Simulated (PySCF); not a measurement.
Computed with PySCF with M06-2X/def2-TZVP. All species are isolated molecules in the gas phase. One relaxed conformer stands for a flexible species; it need not be the lowest. Delta-SCF ions had no search for a lower state. Excitations are Tamm–Dancoff values on a coarser integration grid. The basis has no diffuse functions, so Rydberg states are missing or too high.

Reference species (SMILES): `O=C1CC1` (neutral, multiplicity 1).

| Quantity | Value |
|---|---|
| S1 excitation (TDA) | 3.62 eV |
| vertical ionisation energy (Delta-SCF) | 9.59 eV |
| S1 oscillator strength | 0.000 |

Changed species: `OC1C=C1` (H–O–C–C torsion 97°).

Give the shifts of the S1 excitation (TDA), vertical ionisation energy (Delta-SCF) and S1 oscillator strength.

the S1 excitation (TDA) increases by 2.36 eV, to 5.98 eV; the vertical ionisation energy (Delta-SCF) rises by 0.56 eV, to 10.15 eV; the S1 oscillator strength hardly moves.
